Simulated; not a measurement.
The numbers below are computed, except where a source is named.
Orbital eigenvalues (eV) of neutral californium, [Rn] 5f10 7s2, at several levels of relativity; Dirac values are averaged over j with weights 2j + 1. Spin-unpolarised spherical Kohn-Sham, PBE, point nucleus unless stated (finite: rms radius 5.8435 fm), a radial shooting solver on a logarithmic mesh with Libxc functionals. A level marked "c x" has the speed of light scaled by that factor and shares open shells by 2j + 1; other Dirac levels either fill j = l - 1/2 first or share by 2j + 1.

shell  non-rel.  scalar-rel.  Dirac, low j first  Dirac, c x 100  change of magnitude, last against first (%)
3d      -4301.9      -4292.0             -4274.0         -4301.9                                        0.00
4s      -1343.5      -1768.6             -1759.7         -1343.5                                        0.00
4p      -1200.3      -1327.3             -1354.1         -1200.3                                        0.00
4d      -932.36      -926.07             -921.65         -932.36                                        0.00
4f      -558.50      -515.11             -511.73         -558.50                                        0.00
5s      -290.71      -402.48             -399.96         -290.72                                        0.00
5p      -232.99      -262.20             -269.11         -233.00                                        0.00
5d      -130.88      -126.44             -125.49         -130.88                                        0.00
6s      -37.922      -56.297             -55.839         -37.923                                        0.00
6p      -22.426      -24.140             -25.450         -22.426                                        0.00
5f      -12.175      -4.0649             -3.7388         -12.174                                        -0.01
7s      -3.3030      -3.9722             -3.9829         -3.3031                                        0.00

Timing: 4 timed runs behind this took 0.19 to 0.31 s of wall time each, on one thread (processor not recorded).
